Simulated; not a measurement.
A set of 12 reactions (isomerisation), with CCSD(T)/CBS values in kJ/mol:

```
                                           reaction      ΔE
                     `C[Si](N)(N)F` → `CN[SiH](N)F`    89.9
                        `CC([SiH3])S` → `[SiH3]CCS`     2.1
                    `NB[SiH](F)Cl` → `N[SiH](F)BCl`    94.0
                     `C[SiH](F)BN` → `C[SiH2]B(N)F`    11.9
               `ClC[SiH]1CC1` → `C[C@H]1C[Si@H]1Cl`  -129.1
              `C[SiH2]N[SiH2]O` → `CO[SiH2]N[SiH3]`   105.7
                              `C/C=C\OC` → `C=COCC`   -15.4
        `[OH][AlH][CH2][GeH3]` → `C[O][GeH2][AlH2]`   203.4
`[F][GeH]1[CH2]O[CH2]1` → `[CH3][Ge@H]1[O][C@@H]1F`    49.2
                              `CC(C)(N)O` → `CCOCN`    48.0
      `[GeH3][CH]1C[SiH2]1` → `C[SiH]1[CH2][GeH2]1`   -63.2
              `Cc1ccc(C)c(C)c1` → `Cc1cc(C)cc(C)c1`     1.1
```

Calculated with an electronic-structure code (gas phase, PBE0-D4/def2-TZVP geometries, no zero-point term in ΔE). CCSD(T)/CBS adds triple-zeta CCSD(T) − MP2 to the extrapolated MP2 energy (def2 sets, frozen cores). DFT in def2-TZVPP. B3LYP here is the variant with VWN-RPA as its local correlation; programs differ in this. For Ge outer-core shells are correlated without core-valence functions, which leaves a few kJ/mol of doubt a bond. Scalar relativity is left out up to krypton. Each species was taken in one conformer, which may not be the lowest. Close contacts that the SMILES don't draw, and that count in the energies: O···Ge 2.44 Å in `[F][GeH]1[CH2]O[CH2]1`.

Problem. Give the mean, mean absolute and largest difference (level minus CCSD(T)/CBS, kJ/mol) for: PBE0-D4, ωB97X-V, ωB97M-V, B2PLYP, r2SCAN, PBE0, B3LYP, HF/def2-TZVPP, SCS-MP2/def2-TZVPP, CCSD/def2-TZVPP, CCSD(T)/def2-TZVPP, MP2/def2-QZVPP, MP2/CBS(def2), CCSD/CBS(def2). (Estimate.)

Solution. The program gave:
| level | mean | mean absolute | largest |
| --- | --- | --- | --- |
| PBE0-D4 | -2.8 | 4.4 | -14.7 |
| ωB97X-V | -2.0 | 4.9 | -14.5 |
| ωB97M-V | -0.2 | 2.3 | -4.4 |
| B2PLYP | -2.3 | 3.7 | -12.3 |
| r2SCAN | -2.7 | 4.1 | -13.4 |
| PBE0 | -3.4 | 5.5 | -14.7 |
| B3LYP | -4.5 | 7.0 | -20.1 |
| HF/def2-TZVPP | -4.4 | 11.2 | 26.1 |
| SCS-MP2/def2-TZVPP | 0.0 | 3.2 | 10.9 |
| CCSD/def2-TZVPP | -0.9 | 3.4 | 7.7 |
| CCSD(T)/def2-TZVPP | -0.9 | 2.3 | 5.2 |
| MP2/def2-QZVPP | 2.5 | 3.4 | 13.4 |
| MP2/CBS(def2) | 2.8 | 3.8 | 15.2 |
| CCSD/CBS(def2) | 0.0 | 1.4 | 6.2 |

The largest T1 diagnostic in the set is 0.014, for `[CH3][Ge@H]1[O][C@@H]1F` (customary mark 0.02).

CCSD(T)/CBS is a level of theory with its own doubt, and the functionals carry their triple-zeta basis error, so these figures describe this set and don't rank the functionals.

Wall times of runs on species here (9 to 21 atoms): PBE0-D4/def2-TZVPP single point (24 runs), 0.9 to 7.5 s each on 2 to 4 threads, plus one NVIDIA H100 GPU for 2 of the runs; wB97X-V/def2-TZVPP single point (24 runs), 2.3 to 18 s each on 2 to 4 threads, plus one NVIDIA H100 GPU for 2 of the runs; PBE0-D4/def2-TZVP relaxation (24 runs), 8 s to 2.7 min each on 2 to 4 threads, plus one NVIDIA H100 GPU for 2 of the runs; PBE0-D4/def2-TZVP vibrational analysis (16 runs), 54 s to 3.8 min each on 4 threads. They ran on various AMD EPYC, Arm Neoverse and Intel Xeon processors. The hosts and some GPUs were shared with other jobs. The program was a development build.
